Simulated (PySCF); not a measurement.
# CH6Ge2O2

CH6Ge2O2 is a germylene (divalent Ge1, bonded to 2 O), neutral, singlet. The structure, one conformer, was relaxed in the gas phase by PBE0-D3(BJ)/def2-SVP. No frequency run checks that it is a minimum.

SMILES: C[O][Ge][O][GeH3]

Coordinates in Å:
```
Ge1     0.686   -1.924    1.123
O2      0.891   -0.175    1.373
Ge3     0.687    1.540    0.965
O4     -0.297   -2.025   -0.367
C5     -0.839   -1.069   -1.225
H6      1.297    1.804   -0.425
H7     -0.816    1.883    0.964
H8      1.426    2.350    2.044
H9     -1.933   -1.194   -1.292
H10    -0.426   -1.190   -2.242
H11    -0.642   -0.029   -0.907
```

Shieldings: GIAO PBE0/pcSseg-1. Shifts are against computed references at the same level: C TMS (σ 184.4 ppm), H TMS (σ 31.27 ppm). Core levels by delta-SCF with SCAN, pcX-2 on the ionised atom and pcseg-1 elsewhere, spin-free X2C; from the vacuum level, for chosen atoms.

Task: Give the NMR and core-level values of the distinct atoms.

Result: 
```csv
atoms,bonded to,σ (ppm),δ (ppm),core level (eV)
Ge1,2 O,1304.6,-,-
O2,2 Ge,187.0,-,1s 536.77
Ge3,1 O + 3 H,1420.4,-,-
O4,1 C + 1 Ge,139.1,-,1s 537.33
C5,1 O + 3 H,131.5,53.0,1s 292.06
H6 H7 H8,1 Ge,25.79,5.48,-
H9 H10 H11,1 C,27.29,3.97,-
```

Values are those of this one static structure, with the three H of a rotating XH3 group averaged; atoms that internal rotation interchanges would show their mean in an NMR spectrum.

Task: Which of O2, O4 holds its core electrons tightest, and by how much against the loosest?

Result: O4 (bonded to 1 C + 1 Ge), by 0.56 eV over O2 (bonded to 2 Ge).

Task: By CAM-B3LYP/def2-SVPD (TDDFT singlets, Tamm-Dancoff triplets, ionisation by delta-SCF), where does absorption start, and what does vertical ionisation take?

Result: The lowest singlet lies at 5.18 eV (f 0.040), the strongest of the first 6 at 7.04 eV (f 0.132), the lowest triplet at 3.71 eV; vertical ionisation takes 9.89 eV.

Shieldings and excitations lack spin-orbit coupling, which matters at and next to atoms heavier than Zn.

The 3 runs behind this took 4.5 min in all, one thread each of Arm Neoverse V1 on a shared host, launched as `OMP_NUM_THREADS=1 python cluster_run.py task.json out`.
